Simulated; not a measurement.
Trend from Tl to U: ionisation energy by Delta-SCF between NIST ground configurations, and size. Calculated with a radial shooting solver on a logarithmic mesh with Libxc functionals: Dirac Kohn-Sham, PBE, spin-unpolarised, spherical densities, finite nucleus; open shells fill j = l - 1/2 first; Fermi nuclear charge, rms radius of each element as measured or else 0.836 A^(1/3) + 0.57 fm.

species,configuration,configuration of the ion,IE (eV),NIST (eV),kind,outermost,<r> outermost (bohr),r at 0.001 e/bohr^3 (bohr)
Tl,[Hg] 6p1,[Hg],5.950,6.108,exp.,6p1/2,3.47,4.52
Pb,[Hg] 6p2,[Hg] 6p1,7.366,7.417,exp.,6p1/2,3.09,4.62
Bi,[Hg] 6p3,[Hg] 6p2,6.922,7.286,exp.,6p3/2,3.26,4.70
Po,[Hg] 6p4,[Hg] 6p3,8.207,8.418,exp.,6p3/2,2.98,4.70
At,[Hg] 6p5,[Hg] 6p4,9.460,9.318,exp.,6p3/2,2.77,4.65
Rn,[Rn],[Hg] 6p5,10.694,10.749,exp.,6p3/2,2.60,4.58
Fr,[Rn] 7s1,[Rn],4.030,4.073,exp.,7s1/2,5.52,4.91
Ra,[Rn] 7s2,[Rn] 7s1,5.439,5.278,exp.,7s1/2,4.75,5.52
Ac,[Rn] 6d1 7s2,[Rn] 7s2,5.339,5.380,exp.,7s1/2,4.36,5.54
Th,[Rn] 6d2 7s2,[Rn] 6d1 7s2,6.435,6.307,exp.,7s1/2,4.09,5.46
Pa,[Rn] 5f2 6d1 7s2,[Rn] 5f2 7s2,5.635,5.9,semi-emp.,7s1/2,4.16,5.42
U,[Rn] 5f3 6d1 7s2,[Rn] 5f3 7s2,5.667,6.194,exp.,7s1/2,4.09,5.37

Reference values: NIST Atomic Spectra Database (exp. = measured, semi-emp. = semi-empirical, theory = theoretical value adopted there). Spin polarisation and multiplet splitting are left out, so open shells lie too high by an amount that depends on their filling.

Beside tabulated values, note that spin-unpolarised runs miss the spin-polarisation part of the exchange energy of open shells.

Timing: 24 timed runs behind this needed 0.22 to 0.28 s of wall time each (median 0.23 s), on one thread (processor not recorded).
